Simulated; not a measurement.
Someone proposes this structure and relaxes it. H8O2Si3 (intended: SMILES O[SiH2][Si@H](O)[SiH3]), every atom displaced at random, sigma 0.10 A.

```xyz
13

O      1.6804     1.5029    -0.8467
Si     1.8896     0.0354     0.0928
Si     0.0196    -0.8917    -0.0298
O     -0.2427    -1.5352    -1.7632
Si    -1.9408     0.2471     0.4971
H      0.9973     2.1943    -0.4192
H      1.7840     0.3682     1.5595
H      2.9872    -0.8433    -0.0308
H     -0.1006    -2.1959     0.9339
H     -0.4134    -0.6056    -2.1869
H     -1.5596     0.6533     2.0511
H     -1.8712     1.6597    -0.1598
H     -3.2297    -0.5893     0.3022
```
Charge 0, spin multiplicity 1.

Problem. Where does a relaxation with B3LYP (VWN5)/def2-TZVP, restricted take it?

Solution. After 11 energy evaluations the energy has fallen by 226.7 kJ/mol and the intended bonds are there. The end point (C1): minimum.

Final geometry:
Distances (Å): O1–Si2 1.665, O1–H6 0.961, Si2–Si3 2.368, Si2–H7 1.490, Si2–H8 1.482, Si3–O4 1.668, Si3–Si5 2.365, Si3–H9 1.486, O4–H10 0.961, Si5–H11 1.486, Si5–H12 1.488, Si5–H13 1.484; angles (°): Si2–O1–H6 118.4, O1–Si2–Si3 111.5, O1–Si2–H7 111.1, O1–Si2–H8 104.8, Si3–Si2–H7 109.4, Si3–Si2–H8 111.1, H7–Si2–H8 108.9, Si2–Si3–O4 111.8, Si2–Si3–Si5 110.9, Si2–Si3–H9 109.2, O4–Si3–Si5 111.5, O4–Si3–H9 105.1, Si5–Si3–H9 108.0, Si3–O4–H10 118.1, Si3–Si5–H11 109.9, Si3–Si5–H12 110.4, Si3–Si5–H13 112.1, H11–Si5–H12 107.6, H11–Si5–H13 108.7, H12–Si5–H13 108.0.

Bonds are judged by distance (1.2 times the sum of covalent radii, 1.32 for bridging hydrogen, 1.5 where pieces are held stiffly; atoms across a flat four-ring of two O, N, S or halogen bridges, and doubly bridged s-block atoms, are not joined).
